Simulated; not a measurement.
The numbers below are computed, except where a source is named.
Sc19+, 2 electrons, occupied as 1s(up 1, down 0) 2s1 (not the ground configuration).

Level of theory: non-relativistic Kohn-Sham, PBE, spin-polarised, spherical densities, point nucleus; open shells are filled with parallel spins first (a radial shooting solver on a logarithmic mesh with Libxc functionals).

Energy parts (hartree):
part                      energy
total                 -271.66156
kinetic                271.64637
electron-nucleus      -547.22775
Hartree                 12.38225
exchange-correlation    -8.46244

Orbitals (lengths in bohr, moments of r in powers of bohr; r(max) is where P^2 peaks):
| orbital | occ. | eigenvalue (hartree) | r(max) | <r^2> |
|---|---|---|---|---|
| 1s up | 1 | -211.5029 | 0.04761 | 0.006856 |
| 2s up | 1 | -50.10961 | 0.2546 | 0.1002 |

The highest occupied level is 2s up at -1363.6 eV. The spin density at the nucleus is 3293 e/bohr^3 (1s 2947, 2s 346), a Fermi contact field of 1.73e+05 T. The electron density at the nucleus is 3293 e/bohr^3. Summed over all electrons, <r^2> = 0.1071 bohr^2, which gives a Langevin (diamagnetic) susceptibility term of -0.0848 x 10^-6 cm^3/mol. Virial ratio -V/T = 2.00006.

Cost: the calculation behind this took 0.03 s on one thread (processor not recorded).
